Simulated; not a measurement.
Reactions of CH3Cl2FSSi (`CS[Si](F)(Cl)Cl`).

Gas-phase electronic energies from the program, PBE0-D4/def2-TZVP geometries. CBS: MP2 limit from def2 TZ/QZ plus the TZ coupled-cluster correction, frozen cores. This one scheme is used for every species. Functionals use def2-TZVPP. Elements past krypton have def2 core potentials. For Ge, I outer-core shells are correlated without core-valence functions, which leaves a few kJ/mol of doubt a bond. Scalar relativity is left out up to krypton. One conformer a species, not always the lowest.

```json
{"reaction": "`CS[Si](F)(Cl)Cl` + `SBS` → `CSBS` + `F[Si](S)(Cl)Cl`", "CCSD(T)/CBS(def2) (eV)": "0.00"}
{"reaction": "`CS[Si](F)(Cl)Cl` + `O[SiH2]CS` → `CSC[SiH2]O` + `F[Si](S)(Cl)Cl`", "CCSD(T)/CBS(def2) (eV)": "?"}
{"reaction": "`CS[Si](F)(Cl)Cl` + HI → `F[Si](Cl)(Cl)I` + CH₃SH", "CCSD(T)/CBS(def2) (eV)": "-0.12"}
{"reaction": "`CS[Si](F)(Cl)Cl` + `N[CH2][GeH3]` → `F[Si](Cl)(Cl)[GeH3]` + `CSCN`", "CCSD(T)/CBS(def2) (eV)": "?"}
{"reaction": "`CS[Si](F)(Cl)Cl` + CH₃OH → `CO[Si](F)(Cl)Cl` + CH₃SH", "CCSD(T)/CBS(def2) (eV)": "-0.54"}
{"reaction": "`CS[Si](F)(Cl)Cl` + `O[SiH2]O` → `O[SiH2]O[Si](F)(Cl)Cl` + CH₃SH", "CCSD(T)/CBS(def2) (eV)": "-0.69"}
{"reaction": "`CS[Si](F)(Cl)Cl` + H₂S → `F[Si](S)(Cl)Cl` + CH₃SH", "CCSD(T)/CBS(def2) (eV)": "0.07"}
```

Task: Fill in the missing values. (Estimate.)

Result: Computed: `CS[Si](F)(Cl)Cl` + `O[SiH2]CS` → `CSC[SiH2]O` + `F[Si](S)(Cl)Cl`: -0.03 eV; `CS[Si](F)(Cl)Cl` + `N[CH2][GeH3]` → `F[Si](Cl)(Cl)[GeH3]` + `CSCN`: +0.57 eV.

Largest T1 diagnostic: 0.014, for `SBS`.

Wall-clock times of runs on species here (2 to 13 atoms): PBE0-D4/def2-TZVPP single point (17 runs), 0.25 to 7.5 s each on 2 to 4 threads, plus one NVIDIA H100 GPU for one of the runs; PBE0-D4/def2-TZVP vibrational analysis (15 runs), 2.9 s to 3.9 min each on 2 to 4 threads. They ran on various AMD EPYC, Arm Neoverse and Intel Xeon processors (where recorded). Some hosts and some GPUs were shared with other jobs. The program was a development build.
